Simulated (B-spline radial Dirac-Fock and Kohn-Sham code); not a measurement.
# Fr⁶⁺: photoemission with 782 eV photons

System: Fr⁶⁺, configuration [Xe] 4f14 5d10 6s2 6p1.

Input file task.json (cfg lists n, l and occupation; rrms is the nuclear radius in fm):

```json
{"items": [{
  "Z": 87,
  "q": 6,
  "cfg": [[1, 0, 2], [2, 0, 2], [2, 1, 6], [3, 0, 2], [3, 1, 6], [3, 2, 10], [4, 0, 2], [4, 1, 6], [4, 2, 10], [4, 3, 14], [5, 0, 2], [5, 1, 6], [5, 2, 10], [6, 0, 2], [6, 1, 1]],
  "A": 223,
  "rrms": 5.6951,
  "do": ["binding", "quiet", "photo", "scan"],
  "hv": [48.7, 57.5, 62.2, 98.3, 118.0, 257.0, 297.0, 322.0, 543.0, 657.0, 782.0, 925.0, 1210.0, 1580.0, 1770.0, 3200.0, 3230.0, 6570.0, 7530.0, 12200.0, 22800.0, 37900.0, 118000.0]
}]}
```

Run with: `python xray_run.py task.json out`

These are calculated numbers from a radial finite-basis atomic code; the model is independent-particle photoionisation in a Dirac-Hartree-Slater potential with a Latter tail, all multipoles, thresholds from Dirac-Fock ΔSCF. The asymmetry parameter β is from the dipole term alone. Kinetic energies are from the vacuum level. Open shells are spread statistically over j, without multiplet splitting.

The last column is dσ/dΩ = σ/(4π) · [1 − (β/2) P₂(cos θ)] at θ = 90° from the beam of unpolarised light.

```tsv
subshell	electrons	binding (eV)	kinetic (eV)	σ (kb)	β	dσ/dΩ (kb/sr)
4d3/2	4	681.3	100.7	225	-0.43	16.0
4d5/2	6	650.0	132.0	379	-0.11	29.3
4f5/2	6	336.6	445.4	989	0.63	91.2
4f7/2	8	329.2	452.8	1290	0.67	120
5s	2	313.6	468.4	22.3	1.64	2.50
5p1/2	2	257.2	524.8	16.9	0.91	1.65
5p3/2	4	221.4	560.6	62.7	0.99	6.22
5d3/2	4	136.7	645.3	56.2	0.64	5.20
5d5/2	6	131.7	650.3	87.0	0.94	8.56
6s	2	93.86	688.1	5.43	1.69	0.615
6p1/2	0.33	79.68	702.3	0.646	1.11	0.0658
6p3/2	0.67	72.86	709.1	2.20	1.12	0.225
```

Branching ratios of the spin-orbit partners (statistical value in brackets): 4d 1.68 (1.50), 4f 1.30 (1.33), 5p 3.71 (2.00), 5d 1.55 (1.50), 6p 3.41 (2.00).

Run: 8.8 s of CPU time on 1 thread of Neoverse-N1 (shared host), peak memory 0.45 GiB.
